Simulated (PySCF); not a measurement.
From one molecule to another.

First species: C₆H₈N₂O.
Cartesian coordinates in Å at the GFN2-xTB level; atoms count from 1:
```xyz
17
C6H8N2O angstrom
C      3.215   -0.259   -0.186
O      2.063    0.561   -0.281
C      0.910    0.001    0.104
C     -0.259    0.782    0.037
C     -1.435    0.194    0.442
C     -2.743    0.914    0.444
C     -1.337   -1.141    0.878
N     -0.211   -1.807    0.910
N      0.907   -1.251    0.531
H      3.366   -0.590    0.843
H      4.047    0.358   -0.517
H      3.112   -1.139   -0.823
H     -0.203    1.798   -0.320
H     -3.034    1.141    1.470
H     -2.675    1.845   -0.111
H     -3.521    0.290    0.008
H     -2.209   -1.686    1.211
```

Second species: C5H10F2Si.
SMILES: `CC[Si@@H](F)C/C=C/F`

Levels: CAM-B3LYP/def2-SVPD for dipole moment, HOMO energy, LUMO energy, HOMO–LUMO gap, static isotropic polarisability and electronic spatial extent ⟨r²⟩ about the centre of nuclear charge; TDDFT CAM-B3LYP/def2-SVPD for lowest singlet excitation; TDA CAM-B3LYP/def2-SVPD for lowest triplet excitation (Tamm–Dancoff); GFN2-xTB for rotational constant A and rotational constant C. Geometries: GFN2-xTB. All species are isolated and taken at one optimised geometry, non-relativistic unless stated; the electronic structure was computed with PySCF and density fitting.

The conformers computed, where there is a choice (atom-mapped SMILES and torsion angles):
- `[CH3:1][O:2][c:3]1[cH:4][c:5]([CH3:6])[cH:7][n:8][n:9]1`: C1–O2–C3–C4 180°
- `[CH3:1][CH2:2][Si@@H:3]([F:4])[CH2:5]/[CH:6]=[CH:7]/[F:8]`: C1–C2–Si3–F4 60°, C2–Si3–C5–C6 64°, Si3–C5–C6–C7 -111°

```
                                                         property    column X    column Y
                                                    dipole moment      0.59 D      3.11 D
                                                      HOMO energy    -8.53 eV    -8.00 eV
                                                      LUMO energy     0.95 eV    -0.09 eV
                                                    HOMO–LUMO gap     9.48 eV     7.91 eV
                                        lowest singlet excitation     6.55 eV     3.88 eV
                         lowest triplet excitation (Tamm–Dancoff)     4.24 eV     3.12 eV
                                  static isotropic polarisability     85.7 au     87.7 au
electronic spatial extent ⟨r²⟩ about the centre of nuclear charge  1732 bohr²  1273 bohr²
                                            rotational constant A   2.629 GHz   3.943 GHz
                                            rotational constant C   0.621 GHz   0.910 GHz
```

Which column belongs to which species?

Column X is the second species and column Y the first. The first has 17 atoms and 66 electrons, the second 18 and 72.

How does each property change from the first species to the second?

dipole moment -2.52 D; HOMO energy -0.53 eV; LUMO energy +1.04 eV; HOMO–LUMO gap +1.57 eV; lowest singlet excitation +2.67 eV; lowest triplet excitation (Tamm–Dancoff) +1.12 eV; static isotropic polarisability -2.0 au; electronic spatial extent ⟨r²⟩ about the centre of nuclear charge +459 bohr²; rotational constant A -1.314 GHz; rotational constant C -0.289 GHz.

On the first: S1 lies 4.03 eV below the HOMO–LUMO gap; its leading configuration is HOMO→LUMO, weight 0.97. In wavenumbers S1 is 31300 cm⁻¹ (1 eV = 8065.54 cm⁻¹).

On the second: S1 lies 2.93 eV below the HOMO–LUMO gap; its leading configuration is HOMO→LUMO, weight 0.93. In atomic units the dipole is 0.23 e·bohr (1 au = 2.5417 D).

Of two timed runs behind this (TDDFT CAM-B3LYP/def2-SVPD; inputs of 17 to 18 atoms), the shorter took 84 s of wall time and the longer 2.6 min, on one thread of Arm Neoverse V2 (where recorded). Some hosts were shared with other jobs.
